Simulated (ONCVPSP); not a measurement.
**LDA (Perdew-Wang 92) ONCV dataset for cerium, scalar-relativistic all-electron reference.**

Input for ONCVPSP 4.0.1:

```
# ATOM AND REFERENCE CONFIGURATION
# atsym  z   nc   nv     iexc    psfile
  Ce 58.00    9    6  -001012      upf
#
#   n    l    f
    1    0    2.00
    2    0    2.00
    2    1    6.00
    3    0    2.00
    3    1    6.00
    3    2   10.00
    4    0    2.00
    4    1    6.00
    4    2   10.00
    4    3    1.00
    5    0    2.00
    5    1    6.00
    5    2    1.00
    6    0    1.75
    6    1    0.25
#
# PSEUDOPOTENTIAL AND OPTIMIZATION
# lmax
    3
#
#   l,   rc,      ep,       ncon, nbas, qcut
    0    2.85    0.00    4    7    3.20
    1    2.50    0.00    4    8    4.40
    2    2.50    0.00    4    8    3.50
    3    1.65    0.00    4    8    8.70
#
# LOCAL POTENTIAL
# lloc, lpopt,  rc(5),   dvloc0
    4    5    1.50   -1.00
#
# VANDERBILT-KLEINMAN-BYLANDER PROJECTORs
# l, nproj, debl
    0    2    1.20
    1    2    3.70
    2    3    1.70
    3    1    1.10
#
# MODEL CORE CHARGE
# icmod, fcfact, rcfact
    3    2.25    1.55
#
# LOG DERIVATIVE ANALYSIS
# epsh1, epsh2, depsh
   -3.00    5.00    0.02
#
# OUTPUT GRID
# rlmax, drl
    6.00    0.01
#
# TEST CONFIGURATIONS
# ncnf
    4
# nvcnf
#   n    l    f
    6
    4    3    1.00
    5    0    2.00
    5    1    6.00
    5    2    1.00
    6    0    2.00
    6    1    0.00
#
    6
    4    3    1.00
    5    0    2.00
    5    1    6.00
    5    2    1.00
    6    0    1.00
    6    1    0.00
#
    6
    4    3    1.00
    5    0    2.00
    5    1    6.00
    5    2    1.00
    6    0    0.00
    6    1    0.00
#
    6
    4    3    1.00
    5    0    2.00
    5    1    6.00
    5    2    0.00
    6    0    2.00
    6    1    0.00
#
```

Command:

```bash
oncvpsp.x < Ce.dat > Ce.out
```

The program printed (shortened: citation, most of the input echo, consistency checks and plot data are left out):

```
ONCVPSP  (Optimized Norm-Conservinng Vanderbilt PSeudopotential)
scalar-relativistic version 4.0.1

#   n    l    f        energy (Ha)
    1    0    2.00    -1.4784319E+03
    2    0    2.00    -2.3676738E+02
    2    1    6.00    -2.1215521E+02
    3    0    2.00    -5.0975244E+01
    3    1    6.00    -4.3147081E+01
    3    2   10.00    -3.1997906E+01
    4    0    2.00    -1.0308848E+01
    4    1    6.00    -7.7512667E+00
    4    2   10.00    -4.0693898E+00
    4    3    1.00    -2.1706155E-01
    5    0    2.00    -1.5075596E+00
    5    1    6.00    -8.6698617E-01
    5    2    1.00    -1.2560118E-01
    6    0    1.75    -1.4898291E-01
    6    1    0.25    -5.7195874E-02

Reference configufation results
  iterations    28
  all-electron total energy (Ha)   -8.85386389D+03

Begin loop to  construct optimized pseudo wave functions
and semi-local pseudopoentials for all angular momenta

Calculating optimized projector #   1

 for l=   0

    Fraction of norm inside rc  0.985868
    Optimizing pswf for qcut=   3.19 a_B^-1,  ecut=   5.10 Ha
    Residual kinetic energy error=  4.28D-05 Ha

    Energy error per electron        Cutoff
         Ha          eV             Ha
         0.01000     0.27211        2.18
         0.00100     0.02721        2.96
         0.00010     0.00272        4.09
         0.00001     0.00027       13.63

Calculating optimized projector #   2

 for l=   0

    Fraction of norm inside rc  0.142927
    Optimizing pswf for qcut=   3.19 a_B^-1,  ecut=   5.10 Ha
    Residual kinetic energy error=  3.09D-04 Ha

    Energy error per electron        Cutoff
         Ha          eV             Ha
         0.01000     0.27211        1.81
         0.00100     0.02721        2.86
         0.00010     0.00272        9.97
         0.00001     0.00027       19.95

Calculating optimized projector #   1

 for l=   1

    Fraction of norm inside rc  0.885572
    Optimizing pswf for qcut=   4.39 a_B^-1,  ecut=   9.66 Ha
    Residual kinetic energy error=  1.67D-05 Ha

    Energy error per electron        Cutoff
         Ha          eV             Ha
         0.01000     0.27211        3.90
         0.00100     0.02721        5.03
         0.00010     0.00272        6.13
         0.00001     0.00027       14.39

Calculating optimized projector #   2

 for l=   1

    Fraction of norm inside rc  0.033648
    Optimizing pswf for qcut=   4.39 a_B^-1,  ecut=   9.66 Ha
    Residual kinetic energy error=  9.00D-06 Ha

    Energy error per electron        Cutoff
         Ha          eV             Ha
         0.01000     0.27211        2.69
         0.00100     0.02721        4.08
         0.00010     0.00272        5.43
         0.00001     0.00027        9.46

   Wellstate for l =  2  n =  7
     eigenvalue =   1.5744
     asymptotic potential =   2.0744
     half-point radius =  4.8310

   Wellstate for l =  2  n =  8
     eigenvalue =   3.2744
     asymptotic potential =   3.7744
     half-point radius =  4.4924

Calculating optimized projector #   1

 for l=   2

    Fraction of norm inside rc  0.440802
    Optimizing pswf for qcut=   3.49 a_B^-1,  ecut=   6.10 Ha
    Residual kinetic energy error=  8.18D-04 Ha

    Energy error per electron        Cutoff
         Ha          eV             Ha
         0.01000     0.27211        4.32
         0.00100     0.02721        5.94
         0.00010     0.00272       12.67
         0.00001     0.00027       34.18

Calculating optimized projector #   2

 for l=   2

    Fraction of norm inside rc  0.146539
    Optimizing pswf for qcut=   3.49 a_B^-1,  ecut=   6.10 Ha
    Residual kinetic energy error=  5.70D-03 Ha

    Energy error per electron        Cutoff
         Ha          eV             Ha
         0.01000     0.27211        5.64
         0.00100     0.02721        7.54
         0.00010     0.00272       13.65
         0.00001     0.00027       24.18

Calculating optimized projector #   3

 for l=   2

    Fraction of norm inside rc  0.167226
    Optimizing pswf for qcut=   3.49 a_B^-1,  ecut=   6.10 Ha
    Residual kinetic energy error=  5.93D-02 Ha

    Energy error per electron        Cutoff
         Ha          eV             Ha
         0.01000     0.27211        6.91
         0.00100     0.02721        8.13
         0.00010     0.00272       16.77
         0.00001     0.00027       34.38

Calculating optimized projector #   1

 for l=   3

    Fraction of norm inside rc  0.847837
    Optimizing pswf for qcut=   8.71 a_B^-1,  ecut=  37.94 Ha
    Residual kinetic energy error=  1.16D-03 Ha

    Energy error per electron        Cutoff
         Ha          eV             Ha
         0.01000     0.27211       33.16
         0.00100     0.02721       39.53
         0.00010     0.00272       95.65
         0.00001     0.00027      130.40

Construct Vanderbilt / Kleinmman-Bylander projectors

B matrix Hermiticity error, ll=   0
   1   2    9.5944E-05

  Orthonormal projector coefficients  7.2106E+00  9.6076E-01

B matrix Hermiticity error, ll=   1
   1   2    3.5598E-05

  Orthonormal projector coefficients  5.5948E+00  6.5220E-01

B matrix Hermiticity error, ll=   2
   1   2   -9.6419E-05
   1   3    1.3905E-04
   2   3    1.0844E-04

  Orthonormal projector coefficients  5.3855E+00  1.0251E+00  2.9970E-01

Model core correction analysis
  based on d2Exc/dn_idn_j

d2excae - all-electron derivatives

   -1.785714D-02   -1.349285D-02   -1.076031D-02   -4.611076D-03
   -1.706749D-03   -7.835392D-04
   -1.349256D-02   -2.342617D-02   -2.085928D-02   -9.248052D-03
   -2.046207D-03   -1.003822D-03
   -1.076007D-02   -2.085930D-02   -2.082789D-02   -1.227583D-02
   -3.336781D-03   -1.319133D-03
   -4.610889D-03   -9.248025D-03   -1.227564D-02   -1.636572D-02
   -1.305812D-02   -7.665605D-03
   -1.706558D-03   -2.046152D-03   -3.336429D-03   -1.305464D-02
   -2.127246D-02   -1.789328D-02
   -7.834573D-04   -1.003847D-03   -1.319091D-03   -7.658299D-03
   -1.787204D-02   -2.481012D-02

d2excps - pseudofunction derivatives with no core correction

   -6.009466D-02   -3.929305D-02   -2.430756D-02   -6.702566D-03
   -3.808816D-03   -1.712169D-03
   -3.929847D-02   -3.559783D-02   -2.450250D-02   -9.472309D-03
   -3.362646D-03   -1.343557D-03
   -2.431108D-02   -2.450303D-02   -2.429834D-02   -1.342022D-02
   -3.642704D-03   -1.538379D-03
   -6.702909D-03   -9.472307D-03   -1.342012D-02   -1.697424D-02
   -1.308049D-02   -7.716118D-03
   -3.809425D-03   -3.363020D-03   -3.642365D-03   -1.307702D-02
   -2.141381D-02   -1.791923D-02
   -1.712399D-03   -1.343647D-03   -1.538353D-03   -7.708814D-03
   -1.789800D-02   -2.482405D-02

rms 2nd derivative error    1.013235E-02

rmatch, rhocmatch    1.1517    4.2783

Teter function model core charge with specified parameters

d2excps - pseudofunction derivatives with core correction

   -4.063940D-02   -2.706204D-02   -1.798824D-02   -5.606104D-03
   -2.770366D-03   -1.286577D-03
   -2.706312D-02   -2.460358D-02   -1.934247D-02   -8.336352D-03
   -2.411982D-03   -1.025562D-03
   -1.798883D-02   -1.934239D-02   -2.053033D-02   -1.230687D-02
   -3.308944D-03   -1.338786D-03
   -5.606035D-03   -8.336206D-03   -1.230663D-02   -1.652428D-02
   -1.302433D-02   -7.669223D-03
   -2.770316D-03   -2.411932D-03   -3.308584D-03   -1.302085D-02
   -2.131746D-02   -1.789501D-02
   -1.286556D-03   -1.025575D-03   -1.338739D-03   -7.661918D-03
   -1.787377D-02   -2.481155D-02

rms 2nd derivative error    5.282579E-03

Pseudoatom total energy  -39.631674

Diagnostic tests using Vanderbilt-Kleinman-Bylander pseudopotentials
  1 or more projectors used as specified by nproj input data

   l    rcore       rmatch      e in        delta e   norm test  slope test

   0   2.8592428   2.9460556  -1.5075596   0.0000004   1.0000848   1.0000742
   0   2.8592428   2.9460556  -0.1489829   0.0000004   0.9999823   0.9999775

   1   2.5066602   2.5827678  -0.8669862  -0.0000006   1.0000766   1.0000801
   1   2.5066602   2.5827678  -0.0571959   0.0000008   1.0000246   1.0000221

   2   2.5066602   2.5827678  -0.1256012   0.0000008   1.0000372   1.0000451
   2   2.5066602   2.5827678   1.5743988   0.0000162   1.0001848   1.0001848
   2   2.5066602   2.5827678   3.2743988   0.0000478   1.0002547   1.0002547

   3   1.6589557   1.7093252  -0.2170615  -0.0000007   1.0000017   0.9999955

 Testing for bound ghosts
   n   l    E NL Schr. Eq   E Basis Diag.   E Cutoff

   1   0       -1.507559       -1.507537     23.44
       0                       -0.245680     23.44  WARNING - GHOST(-)
   2   0       -0.148982       -0.143137     23.44

   2   1       -0.866987       -0.866984     48.37
   3   1       -0.057195       -0.008146     48.37

   3   2       -0.125600       -0.122235     70.41

   4   3       -0.217062       -0.216081    107.74

 Testing for highly-localized positive-energy ghosts
       l    <radius>/rc     E Basis Diag.   E Cutoff

Test configuration 0

   n   l     f        eae           eps        diff
   1   0  2.0000-1478.43185534
   2   0  2.0000 -236.76738175
   2   1  6.0000 -212.15521433
   3   0  2.0000  -50.97524362
   3   1  6.0000  -43.14708127
   3   2 10.0000  -31.99790555
   4   0  2.0000  -10.30884847
   4   1  6.0000   -7.75126667
   4   2 10.0000   -4.06938981
   4   3  1.0000   -0.21706155   -0.21706228   -7.32D-07
   5   0  2.0000   -1.50755960   -1.50755924    3.61D-07
   5   1  6.0000   -0.86698617   -0.86698674   -5.69D-07
   5   2  1.0000   -0.12560118   -0.12560039    7.88D-07
   6   0  1.7500   -0.14898291   -0.14898249    4.22D-07
   6   1  0.2500   -0.05719587   -0.05719507    8.07D-07

    Total energies and differences
      AE_ref= -8.85386389D+03  AE_tst= -8.85386389D+03  dif=  0.00D+00
      PS_ref= -3.96316741D+01  PS_tst= -3.96316741D+01  dif=  9.95D-14
      PSP excitation error= -9.95D-14

Test configuration 1

   n   l     f        eae           eps        diff
   1   0  2.0000-1478.42092965
   2   0  2.0000 -236.75651738
   2   1  6.0000 -212.14435641
   3   0  2.0000  -50.96436768
   3   1  6.0000  -43.13620686
   3   2 10.0000  -31.98703324
   4   0  2.0000  -10.29797145
   4   1  6.0000   -7.74039210
   4   2 10.0000   -4.05852269
   4   3  1.0000   -0.20629461   -0.20579016    5.04D-04
   5   0  2.0000   -1.49677099   -1.49635063    4.20D-04
   5   1  6.0000   -0.85635994   -0.85625551    1.04D-04
   5   2  1.0000   -0.11686075   -0.11687358   -1.28D-05
   6   0  2.0000   -0.14262584   -0.14258881    3.70D-05

    Total energies and differences
      AE_ref= -8.85386389D+03  AE_tst= -8.85388671D+03  dif= -2.28D-02
      PS_ref= -3.96316741D+01  PS_tst= -3.96544898D+01  dif= -2.28D-02
      PSP excitation error= -2.01D-06

Test configuration 2

   n   l     f        eae           eps        diff
   1   0  2.0000-1478.64279825
   2   0  2.0000 -236.97752618
   2   1  6.0000 -212.36541211
   3   0  2.0000  -51.18521955
   3   1  6.0000  -43.35706113
   3   2 10.0000  -32.20786842
   4   0  2.0000  -10.51867157
   4   1  6.0000   -7.96107063
   4   2 10.0000   -4.27912661
   4   3  1.0000   -0.42611585   -0.42747513   -1.36D-03
   5   0  2.0000   -1.71645617   -1.71772867   -1.27D-03
   5   1  6.0000   -1.07510481   -1.07543251   -3.28D-04
   5   2  1.0000   -0.32152603   -0.32148028    4.58D-05
   6   0  1.0000   -0.32146457   -0.32158496   -1.20D-04

    Total energies and differences
      AE_ref= -8.85386389D+03  AE_tst= -8.85365647D+03  dif=  2.07D-01
      PS_ref= -3.96316741D+01  PS_tst= -3.94241612D+01  dif=  2.08D-01
      PSP excitation error= -8.95D-05

Test configuration 3

   n   l     f        eae           eps        diff
   1   0  2.0000-1478.90121945
   2   0  2.0000 -237.23467297
   2   1  6.0000 -212.62262673
   3   0  2.0000  -51.44197493
   3   1  6.0000  -43.61382067
   3   2 10.0000  -32.46462571
   4   0  2.0000  -10.77499307
   4   1  6.0000   -8.21733889
   4   2 10.0000   -4.53524333
   4   3  1.0000   -0.68057894   -0.68316828   -2.59D-03
   5   0  2.0000   -1.97023903   -1.97290054   -2.66D-03
   5   1  6.0000   -1.32661440   -1.32708031   -4.66D-04
   5   2  1.0000   -0.55224299   -0.55195162    2.91D-04

    Total energies and differences
      AE_ref= -8.85386389D+03  AE_tst= -8.85323969D+03  dif=  6.24D-01
      PS_ref= -3.96316741D+01  PS_tst= -3.90071433D+01  dif=  6.25D-01
      PSP excitation error= -3.34D-04

Test configuration 4

   n   l     f        eae           eps        diff
   1   0  2.0000-1478.72604454
   2   0  2.0000 -237.06484620
   2   1  6.0000 -212.45252686
   3   0  2.0000  -51.27076381
   3   1  6.0000  -43.44261668
   3   2 10.0000  -32.29390336
   4   0  2.0000  -10.60317614
   4   1  6.0000   -8.04557863
   4   2 10.0000   -4.36376008
   4   3  1.0000   -0.50794220   -0.50559420    2.35D-03
   5   0  2.0000   -1.79610777   -1.79469319    1.41D-03
   5   1  6.0000   -1.14910161   -1.14916092   -5.93D-05
   6   0  2.0000   -0.35274178   -0.35262598    1.16D-04

    Total energies and differences
      AE_ref= -8.85386389D+03  AE_tst= -8.85364597D+03  dif=  2.18D-01
      PS_ref= -3.96316741D+01  PS_tst= -3.94135006D+01  dif=  2.18D-01
      PSP excitation error= -2.55D-04
```

Note: ghosts flagged at negative energy: s at -6.7 eV; no localised positive-energy state flagged. A true bound ghost makes a file unfit for plane-wave use.

The run took about 5.4 s on one core of a shared server CPU.
